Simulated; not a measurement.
Reactions of `C=CCSC=C`.

Program: an electronic-structure code. Geometries: PBE0-D4/def2-TZVP. ΔE: electronic, gas phase. CCSD(T)/CBS adds triple-zeta CCSD(T) − MP2 to the extrapolated MP2 energy (def2 sets, frozen cores). This one scheme is used for every species, atoms too. Functionals use def2-TZVPP. Open shells (•) are unrestricted, without spin–orbit coupling. Spin–orbit coupling would lower the free atoms: a little for C, S. def2 core potentials past Kr. For In, Se outer-core shells are correlated without core-valence functions, so the limit isn't a true one: a few kJ/mol of doubt a bond, and 10 to 20 or more in all where bonds break to atoms. Scalar relativity is left out up to krypton. Each species was taken in one conformer, which may not be the lowest.

```tsv
reaction	CCSD(T)/CBS(def2) (kcal/mol)
`C=CCSC=C` + H₂ → `C=CSC` + `C=C`	-10.0
`C=CCSC=C` + H₂ → `C=CC` + `C=CS`	?
`C=CCSC=C` + `B[SeH]` → `B[Se]C=C` + `C=CSC`	2.0
`C=CCSC=C` + `O[Si](F)(F)F` → `C=CO[Si](F)(F)F` + `C=CCS`	11.7
`C=CCSC=C` + NH₃ → `C=CCN` + `C=CS`	11.7
`C=CCSC=C` → 5 C• + 8 H• + S•	1359.1
`C=CCSC=C` + `CNC` → `C=CN(C)C` + `C=CSC`	?
`C=CCSC=C` + CH₄ → `C=CSCC` + `C=C`	4.1
`C=CCSC=C` + `[NH2][InH2]` → `C=C[NH][InH2]` + `C=CCS`	?
```

Task: Fill in the missing values. (An estimate is asked.)

Result: The calculation gave: `C=CCSC=C` + H₂ → `C=CC` + `C=CS`: -13.2 kcal/mol; `C=CCSC=C` + `CNC` → `C=CN(C)C` + `C=CSC`: -0.7 kcal/mol; `C=CCSC=C` + `[NH2][InH2]` → `C=C[NH][InH2]` + `C=CCS`: +2.7 kcal/mol.

Largest T1 diagnostic: 0.016, for `[NH2][InH2]`.

Wall times of runs on species here (2 to 14 atoms): PBE0-D4/def2-TZVPP single point (19 runs), 0.05 to 6.5 s each on 2 to 4 threads, plus one NVIDIA H100 GPU for 2 of the runs; PBE0-D4/def2-TZVP vibrational analysis (16 runs), 0.15 s to 3.2 min each on 2 to 4 threads. They ran on various AMD EPYC, Arm Neoverse and Intel Xeon processors (where recorded). Some hosts and some GPUs were shared with other jobs. The program was a development build.
